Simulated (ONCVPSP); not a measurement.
Scattering properties, ONCV potential for Pr (Z = 59)

* Element: Pr (Z = 59)
* Generator: ONCVPSP 4.0.1
* Type: optimised norm-conserving Vanderbilt (ONCV)
* Functional: PBEsol
* Relativity: scalar-relativistic
* Frozen core: [Kr] 4d10
* Valence charge: 13
* Reference configuration: 4f3 5s2 5p6 6s2
* Partial waves: 5s+6s: rc 2.15 bohr, ncon 3, nbas 6, qcut 6.5 1/bohr, 3 projectors, debl 1.4 Ha; 5p: rc 2.90 bohr, ncon 4, nbas 9, qcut 4.6 1/bohr, 1 projector; d scattering state at 0.06 Ha: rc 3.10 bohr, ncon 4, nbas 7, qcut 2.8 1/bohr, 2 projectors, debl 0.3 Ha; 4f: rc 0.90 bohr, ncon 5, nbas 8, qcut 11 1/bohr, 2 projectors, debl 2.6 Ha
* Local potential: polynomial inside 0.85 bohr (lpopt 5, dvloc0 0 Ha)
* Core correction: Teter function fitted to the true core (icmod 2), fcfact 0.9

In the d channel the program set the typed energies aside and used -0.075, 0.225 Ha.

The phase is arctan(r·R′/R) of the radial function R(r), unwrapped; energies in Ha, scanned from -3 to 5 Ha. A pole is an energy at which the radial function vanishes at the test radius. The pseudo phase is shifted by a multiple of π to meet the all-electron one at the reference energy, and phase errors are pseudo minus all-electron; the curves can meet again beyond the range given. Levels narrower than the energy grid can be missing from the lists of poles. Where the grid stepped over a known ghost or core level, its pole and its step of π were put in at the level’s energy.

```tsv
channel	radius (bohr)	reference energy (Ha)	poles, all-electron	poles, pseudo	unbroken range about the reference energy with phases within 0.05 rad	phase error 1 Ha above the reference energy (rad)
s	2.19	-0.13	-1.00, 4.76	-1.00, 4.75	the whole range	+0.000
p	2.95	-0.79	-0.66, 2.15	-0.67, 1.77, 4.93	below 0.1	-0.103
d	3.15	-0.07	0.29, 2.72	-0.68, 0.29, 2.74	-0.7 to 4.1	+0.002
f	0.91	-0.05	3.91	3.90	the whole range	+0.000
```

Note: ghosts flagged at negative energy: s at -480.8 eV, p at -154.3 eV, d at -18.4 eV; GHOST(+) flags only above 600 eV. A true bound ghost makes a file unfit for plane-wave use.

Phases in the f channel:

```csv
E (Ha),all-electron,pseudo
-2.98,0.552,0.552
-2.76,0.470,0.470
-2.54,0.377,0.376
-2.32,0.271,0.271
-2.10,0.153,0.153
-1.88,0.024,0.024
-1.66,-0.113,-0.113
-1.44,-0.253,-0.254
-1.22,-0.392,-0.392
-1.00,-0.524,-0.524
-0.78,-0.647,-0.647
-0.56,-0.757,-0.757
-0.34,-0.855,-0.855
-0.12,-0.941,-0.941
0.10,-1.017,-1.017
0.32,-1.083,-1.083
0.54,-1.141,-1.141
0.76,-1.193,-1.193
0.98,-1.238,-1.238
1.20,-1.279,-1.279
1.42,-1.315,-1.315
1.64,-1.348,-1.348
1.86,-1.378,-1.378
2.08,-1.405,-1.405
2.30,-1.430,-1.430
2.52,-1.453,-1.453
2.74,-1.475,-1.475
2.96,-1.495,-1.495
3.18,-1.514,-1.514
3.40,-1.532,-1.532
3.62,-1.550,-1.550
3.84,-1.566,-1.566
4.06,-1.582,-1.582
4.28,-1.597,-1.597
4.50,-1.612,-1.612
4.72,-1.627,-1.627
4.94,-1.641,-1.641
```

The ONCVPSP run behind this took 8 s of wall time on one thread (processor not recorded).
